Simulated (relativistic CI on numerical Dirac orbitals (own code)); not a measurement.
Forbidden transitions in Th52+

Calculated at this level of theory: Dirac-Coulomb-Breit CI, separate exchange-only KLI orbitals for each configuration, model QED, unscaled Slater integrals (own radial code, finite nucleus).

Configuration list (outside the closed core [Ar] 3d10): 4s²4p⁶4d², 4s²4p⁶4d4f, 4s²4p⁵4d³, 4s²4p⁵4d²4f, 4s4p⁶4d³, 4s4p⁶4d²4f, 4s²4p⁶4f5s, 4s²4p⁶4d5s, 4s²4p⁶4d5p, 4s²4p⁶4d5d, 4p⁶4d³4f, 4s²4p⁵4d²5s, 4s²4p⁶4d5f, 4s4p⁶4d4f5s, 4s²4p⁶4d5g, 4s²4p⁶5s5p, 4s²4p⁵4d²5d, 4s4p⁶4d²5s, 4s²4p⁶4d6s, 4s²4p⁶4d6d, 4s²4p⁶4f², 4s²4p⁵4f³, 4s4p⁶4f³, 4p⁶4d⁴, 4p⁵4d⁵, 4p⁵4d⁴4f, 4s²4p⁶4f5p, 4s²4p⁵4f²5p, 4s4p⁶4f²5p, 4s²4p⁶5s², 4s²4p⁵4f5s², 4s4p⁶4f5s², 4s²4p⁶5p², 4s²4p⁵4f5p², 4s4p⁶4f5p², 4p⁶4d³5s, 4p⁵4d⁴5s, 4p⁵4d³4f5s, 4s4p⁶4d5s², 4s4p⁵4d4f5s², 4p⁶4d4f5s². Double excitations out of closed p, d and f shells are left out; levels of such configurations are missing from the list, as are those of other unlisted configurations, and high levels can miss mixing partners. These lack a partner that the ground configuration has and come out too high: 4s²4p⁵4d²5s, 4s²4p⁵4d²5d, 4s4p⁶4d²5s.

| λ vac (nm) | Lower | Upper | Type | A (s⁻¹) | log gf |
| --- | --- | --- | --- | --- | --- |
| 4.5665 | 4s²4p⁵4d³ ³D°3 [82] | 4s²4p⁵4d³ ³F°2 [370] | M1 | 5.19e+07 | -4.09 |
| 4.6352 | 4s²4p⁵4d³ ³G°5 [44] | 4s²4p⁵4d³ ³I°6 [206] | M1 | 5.14e+06 | -4.67 |
| 4.6571 | 4s²4p⁵4d³ ³I°7 [47] | 4s²4p⁵4d³ ³I°6 [206] | E2 | 3.81e+06 | -4.79 |
| 4.6571 | 4s²4p⁵4d³ ³I°7 [47] | 4s²4p⁵4d³ ³I°6 [206] | M1 | 9.31e+07 | -3.41 |
| 4.7294 | 4s²4p⁵4d³ ³P°1 [45] | 4s²4p⁵4d³ ³P°0 [190] | M1 | 3.10e+07 | -4.98 |
| 4.7913 | 4s²4p⁵4d³ ³H°6 [54] | 4s²4p⁵4d³ ³I°6 [206] | E2 | 5.11e+06 | -4.64 |
| 4.7913 | 4s²4p⁵4d³ ³H°6 [54] | 4s²4p⁵4d³ ³I°6 [206] | M1 | 4.75e+07 | -3.67 |
| 4.8835 | 4s²4p⁵4d³ ³D°1 [53] | 4s²4p⁵4d³ ³P°0 [190] | M1 | 6.18e+07 | -4.66 |
| 5.0791 | 4s²4p⁶4d4f ³H°5 [66] | 4s²4p⁵4d³ ³I°6 [206] | M1 | 8.78e+06 | -4.36 |
| 5.4859 | 4s²4p⁵4d³ ³S°1 [75] | 4s²4p⁵4d³ ³P°0 [190] | M1 | 3.17e+07 | -4.84 |
| 21.841 | 4s²4p⁶4d² ³F2 [1] | 4s²4p⁶4d² ³P2 [4] | M1 | 6.18e+05 | -4.66 |
| 22.232 | 4s²4p⁶4d² ³F3 [3] | 4s²4p⁶4d² ³F4 [7] | M1 | 1.33e+06 | -4.05 |
| 22.635 | 4s²4p⁵4d³ ⁵G°5 [39] | 4s²4p⁵4d³ ³H°6 [78] | M1 | 9.09e+05 | -4.04 |
| 22.646 | 4s²4p⁶4d² ³P2 [4] | 4s²4p⁶4d² ¹D2 [8] | M1 | 1.08e+06 | -4.38 |
| 23.199 | 4s²4p⁵4d³ ³H°6 [23] | 4s²4p⁵4d³ ³I°7 [47] | M1 | 4.62e+05 | -4.25 |
| 24.003 | 4s²4p⁵4d³ ⁵G°6 [42] | 4s²4p⁵4d³ ³H°6 [78] | M1 | 8.05e+05 | -4.04 |
| 24.087 | 4s²4p⁶4d² ³F2 [1] | 4s²4p⁶4d² ³F3 [3] | M1 | 1.31e+06 | -4.10 |
| 25.192 | 4s²4p⁵4d³ ³H°6 [23] | 4s²4p⁵4d³ ⁵G°6 [42] | M1 | 7.80e+05 | -4.02 |
| 25.644 | 4s²4p⁶4d² ¹G4 [6] | 4s²4p⁶4d² ³F4 [7] | M1 | 3.90e+05 | -4.46 |
| 26.569 | 4s²4p⁶4d² ³P0 [2] | 4s²4p⁶4d² ³P1 [5] | M1 | 6.45e+05 | -4.69 |

Terms are leading LS components. Brackets give the number of a level in order of energy, since labels repeat. The list gives strong lines, with weight on those to low levels, among the lowest 400 of 8130 levels, so that lines to higher ones, which can be the strongest, are missing. Levels whose partners in the same complex of configurations lie outside the list can be far off, and so can their lines. Rates are taken at the computed energies, electric ones in the length gauge.

At this charge energies of transitions that change n are usually good to better than 1 %, and those within a shell (Δn = 0) to a few per cent.

LS names give the leading component of a level, which can be under half, so a name can repeat, a term be missing and a line seem to break the LS rules.

The run behind this took 15 s on one thread of Arm Neoverse V2. The host was shared with other jobs, which can slow a run.
